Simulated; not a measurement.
Coupled-cluster run, `CNC[TeH]`.

```yaml
crystal:
  periodic: [false, false, false]
  atoms:
    - {symbol: C, position_ang: [-0.594956, 1.515388, 0.184396]}
    - {symbol: N, position_ang: [-0.382743, 0.149792, 0.618698]}
    - {symbol: C, position_ang: [0.587996, -0.545989, -0.177285]}
    - {symbol: Te, position_ang: [0.923830, -2.500293, 0.675992]}
    - {symbol: H, position_ang: [-1.367790, 1.977498, 0.801205]}
    - {symbol: H, position_ang: [-0.891902, 1.607439, -0.872856]}
    - {symbol: H, position_ang: [0.326095, 2.088119, 0.321994]}
    - {symbol: H, position_ang: [-1.253471, -0.365810, 0.635592]}
    - {symbol: H, position_ang: [1.534719, -0.005263, -0.146160]}
    - {symbol: H, position_ang: [0.315707, -0.705742, -1.230255]}
    - {symbol: H, position_ang: [0.867717, -3.272239, -0.790623]}
basis:
  gaussian: {orbitals: def2-TZVPP}
correlation: {method: ccsd_t}
output: {orbitals: {seedname: orbitals}}
```

```sh
$ dft run in.yaml --threads 4 --pin off --events-out ev --progress --plain
```

The program prints (abridged):

```
Functional definition: HF
1582 factors; integrals over basis functions are off by at most 1.1e-3 eV
mean field evaluation 1: about -10916.3791 eV, gradient 3.2e1 eV
mean field evaluation 2: about -10916.6104 eV, gradient 3.2e1 eV
mean field evaluation 4: about -10919.4480 eV, gradient 4.5e0 eV
mean field evaluation 8: about -10919.5101 eV, gradient 3.1e-1 eV
mean field -10919.51057083 eV, -401.2846119681 hartree, gradient 7.6e-6 eV, S^2 0.000000; 0 other end points of the search recorded, 0 dependent functions left out
7 core orbitals not correlated: weight in the atoms' cores, before any rotation towards them, 1.000 or more for the frozen orbitals, at most 0.000 for the correlated occupied ones
reference -10919.51057083 eV, -401.2846119681 hartree; 18, 18 occupied and 216, 216 virtual orbitals, 1582 factors
second order -28.21910735 eV of doubles, -0.00000000 eV of singles
cycle   1  -27.72696369 eV  change    4.9e-1 eV  update   1.1e-1
cycle   2  -28.40850545 eV  change   -6.8e-1 eV  update   2.9e-2
cycle   3  -28.50273888 eV  change   -9.4e-2 eV  update   1.3e-2
cycle   4  -28.48788496 eV  change    1.5e-2 eV  update   3.2e-3
cycle   5  -28.48817940 eV  change   -2.9e-4 eV  update   1.6e-3
cycle   6  -28.48909442 eV  change   -9.2e-4 eV  update   5.0e-4
cycle   7  -28.48873728 eV  change    3.6e-4 eV  update   2.1e-4
cycle   8  -28.48864594 eV  change    9.1e-5 eV  update   7.1e-5
cycle   9  -28.48869505 eV  change   -4.9e-5 eV  update   2.9e-5
cycle  10  -28.48869187 eV  change    3.2e-6 eV  update   1.4e-5
perturbative correction -0.94835878 eV, -0.0348515423 hartree
Total energy: -10948.94762148 eV, -402.3664036263 hartree
```

It took 3.4 min on 4 threads of a server CPU on a shared host, with 5.3 GiB of host memory at the peak.

MP2 recovers 95.9 % of the CCSD(T) correlation energy and the triples give 3.2 %; T1 = 0.0102.
